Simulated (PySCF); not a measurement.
C5H6O2, SMILES CC(=O)[C@H]1C=CO1. The structure is a stationary point at PBE0-D3(BJ)/def2-SVP. The structure was generated by enumeration; whether it is a known compound was not checked. Other conformers were not sampled.

Computed equilibrium geometry at PBE0-D3(BJ)/def2-SVP (PySCF confirms it by a frequency run) as a Z-matrix (one conformer of several):
```
C
H 1 1.1009
O 1 1.4520 2 110.98
C 3 1.3722 1 87.06 2 118.45
C 4 1.3417 3 98.96 1 -0.17
H 5 1.0854 4 138.63 3 179.82
H 4 1.0922 5 139.97 6 -0.71
C 1 1.5195 2 110.19 3 -127.48
O 8 1.2061 1 118.62 2 -40.21
C 8 1.5001 9 124.12 1 178.27
H 10 1.0967 8 109.45 9 -6.31
H 10 1.1005 11 110.53 8 121.82
H 10 1.1008 11 110.20 12 117.56
```
Charge 0, spin multiplicity 1.
